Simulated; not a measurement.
A set of 12 reactions (group exchange), with CCSD(T)/CBS values in kJ/mol:

| reaction | ΔE |
| --- | --- |
| `[OH][GeH2][GeH3]` + `CF` → `F[CH2][GeH2][GeH3]` + H₂O | 40.8 |
| `C[O][In]([F])[F]` + `COC(N)(O)F` → `C[O][In]([NH2])[F]` + `COC(O)(F)F` | 32.6 |
| `[OH][SnH]([OH])[OH]` + BH₃ → `[BH2][SnH]([OH])[OH]` + H₂O | 38.1 |
| `CC[O][Ga]([CH3])[F]` + `CCCOC` → `C[O][Ga]([CH3])[F]` + `CCCOCC` | 15.1 |
| `C[O][InH][Br]` + CH₄ → `C[O][InH][CH3]` + HBr | 166.5 |
| `[CH3][Al]([NH2])[SiH2][SiH3]` + CH₄ → `[CH3][Al]([CH3])[NH2]` + `[SiH3][SiH3]` | 23.7 |
| `COCBF` + `CC=O` → `CBCOC` + `O=CF` | 112.8 |
| `FC[TeH]` + `NBO` → `NB(O)CF` + H₂Te | -33.9 |
| `FB([SiH3])[SeH]` + CH₄ → `CB(F)[SeH]` + SiH₄ | -24.2 |
| `C/N=C(\C)BO` + `NC(F)[SiH3]` → `NC(F)([SiH3])BO` + `C/C=N/C` | 3.8 |
| `[F][Sn]([SiH3])([Cl])[Cl]` + `C=CC=C` → `C=CC(=C)[SiH3]` + `[F][SnH]([Cl])[Cl]` | 50.1 |
| `CB(S)CCl` + BH₃ → `BB(C)CCl` + H₂S | 101.1 |

Computed with an electronic-structure code on PBE0-D4/def2-TZVP structures; ΔE is electronic, products minus reactants. CCSD(T)/CBS is the MP2 limit (def2-TZVPP, def2-QZVPP) plus CCSD(T) − MP2 in def2-TZVPP, frozen cores. This one scheme is used for every species. Double bonds are as drawn, so ΔE can hold a change between cis and trans. DFT in def2-TZVPP. B3LYP here is the variant with VWN-RPA as its local correlation; programs differ in this. def2 core potentials past Kr. For Br, Ga, Ge, In, Se, Sn, Te outer-core shells are correlated without core-valence functions, which leaves a few kJ/mol of doubt a bond. Scalar relativity is left out up to krypton. Each species was taken in one conformer, which may not be the lowest.

(1) Give the mean, mean absolute and largest difference (level minus CCSD(T)/CBS, kJ/mol) for: PBE-D4, r2SCAN-D4, PBE0-D4, B3LYP-D4, ωB97M-V, r2SCAN, PBE0, B3LYP, MP2/def2-TZVPP, SCS-MP2/def2-TZVPP, CCSD(T)/def2-TZVPP, SCS-MP2/def2-QZVPP, HF/CBS(def2), MP2/CBS(def2). (Best estimate.)

The largest T1 diagnostic in the set is 0.017, for `C[O][In]([F])[F]` (customary mark 0.02).

CCSD(T)/CBS is a level of theory with its own doubt, and the functionals carry their triple-zeta basis error, so these figures describe this set and don't rank the functionals.

## Answers

(1) Computed: 
```csv
level,mean,mean absolute,largest
PBE-D4,-0.7,6.6,-16.5
r2SCAN-D4,-0.3,4.0,-12.4
PBE0-D4,-1.3,4.5,-11.0
B3LYP-D4,0.5,3.0,6.7
ωB97M-V,-2.7,3.6,-6.8
r2SCAN,-0.2,4.1,-11.8
PBE0,-1.3,4.7,-9.8
B3LYP,0.5,4.0,11.4
MP2/def2-TZVPP,-0.4,3.5,11.3
SCS-MP2/def2-TZVPP,0.2,3.8,9.7
CCSD(T)/def2-TZVPP,-1.8,2.5,-6.7
SCS-MP2/def2-QZVPP,1.2,3.6,8.7
HF/CBS(def2),2.2,10.1,26.1
MP2/CBS(def2),1.3,2.8,10.9
```

Wall-clock times of runs on species here (2 to 18 atoms): PBE-D4/def2-TZVPP single point (44 runs), 0.2 to 7 s each on 2 to 4 threads, plus one NVIDIA H100 GPU for 4 of the runs; r2SCAN-D4/def2-TZVPP single point (44 runs), 0.45 to 13 s each on 2 to 4 threads, plus one NVIDIA H100 GPU for 4 of the runs; MP2/def2-QZVPP single point (33 runs), 3 to 60 s each on 2 to 4 threads, plus one NVIDIA H100 GPU for 7 of the runs; PBE0-D4/def2-TZVP vibrational analysis (32 runs), 0.8 s to 4 min each on 2 to 4 threads, plus one NVIDIA H100 GPU for 2 of the runs. They ran on various AMD EPYC, Arm Neoverse and Intel Xeon processors (where recorded). Some hosts and some GPUs were shared with other jobs. The program was a development build.
